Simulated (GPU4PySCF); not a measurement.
Al2(mu-Me)2(OMe)4 (C6H18Al2O4), SMILES C[O][Al]([CH3])[O]C.C[O][Al]([CH3])[O]C (of the two monomers; the molecule is their bridged dimer), neutral, multiplicity 1. Atoms are numbered in the order given.

```xyz
30

Al     0.9812     0.1298    -0.6930
Al    -1.1765     0.2195     0.6130
C     -0.1416     1.8361    -0.2006
H      0.8617     2.2820    -0.1765
H     -0.6225     2.3346     0.6530
H     -0.6370     2.1749    -1.1120
O      2.4019     0.0168     0.2321
C      2.5935    -0.2039     1.6054
H      3.6653    -0.2608     1.8197
H      2.1603     0.6016     2.2104
H      2.1319    -1.1456     1.9337
O      1.1011     0.1840    -2.3820
C      2.1904    -0.0386    -3.2421
H      2.3172     0.8168    -3.9147
H      3.1283    -0.1822    -2.6920
H      2.0134    -0.9287    -3.8569
C     -0.2921    -1.4885    -0.2473
H     -0.8250    -1.9722     0.5832
H      0.6613    -2.0339    -0.2517
H     -0.8231    -1.7424    -1.1666
O     -0.8279     0.2703     2.2731
C     -1.0233    -0.6326     3.3259
H     -0.4758    -0.2896     4.2096
H     -2.0835    -0.7156     3.5929
H     -0.6548    -1.6387     3.0781
O     -2.7670     0.2545     0.0251
C     -3.2437     0.1791    -1.2932
H     -4.0151     0.9392    -1.4556
H     -2.4517     0.3392    -2.0390
H     -3.6911    -0.8033    -1.4860
```
Charge 0, spin multiplicity 1.

Coordinates come from a ωB97X-D3(BJ)/def2-TZVP optimisation. The isomer is the one that the SMILES or the coordinates give; other isomers of the formula were not compared. Other conformers were not sampled.

Two levels are set side by side: PBE-D3(BJ)/def2-TZVP (GPU4PySCF) and ωB97X-D3(BJ)/def2-TZVP (GPU4PySCF). Each level has its own optimised geometry; the coordinates shown are those of the second. Frequencies come from the Hessian of GPU4PySCF at each geometry. Differences are taken from unrounded values.

| quantity | ωB97X-D3(BJ) | PBE-D3(BJ) | PBE-D3(BJ) minus ωB97X-D3(BJ) |
|---|---|---|---|
| mean bond length (Å) | 1.389 | 1.399 | 0.010 |
| bond Al1–Al2 (Å) | 2.524 | 2.547 | 0.023 |
| bond Al1–C3 (Å) | 2.101 | 2.120 | 0.019 |
| bond Al1–O7 (Å) | 1.699 | 1.711 | 0.012 |
| bond Al1–O12 (Å) | 1.694 | 1.707 | 0.013 |
| bond Al1–C17 (Å) | 2.107 | 2.130 | 0.023 |
| bond Al2–C3 (Å) | 2.085 | 2.099 | 0.015 |
| bond Al2–C17 (Å) | 2.107 | 2.121 | 0.014 |
| bond Al2–O21 (Å) | 1.697 | 1.712 | 0.015 |
| bond Al2–O26 (Å) | 1.696 | 1.708 | 0.012 |
| bond O7–C8 (Å) | 1.404 | 1.411 | 0.007 |
| bond O12–C13 (Å) | 1.406 | 1.412 | 0.007 |
| bond O21–C22 (Å) | 1.401 | 1.408 | 0.007 |
| bond O26–C27 (Å) | 1.404 | 1.408 | 0.004 |
| bond C3–H4 (Å) | 1.098 | 1.106 | 0.008 |
| bond C3–H5 (Å) | 1.099 | 1.107 | 0.008 |
| bond C3–H6 (Å) | 1.091 | 1.098 | 0.007 |
| highest harmonic wavenumber (cm⁻¹) | 3158 | 3062 | -96 |
| mean harmonic wavenumber (cm⁻¹) | 1273 | 1221 | -52 |
| zero-point energy (kcal/mol) | 152.86 | 146.61 | -6.25 |

Exact exchange shortens and stiffens bonds; PBE has none. Differences between two approximate levels are no errors against the true value.
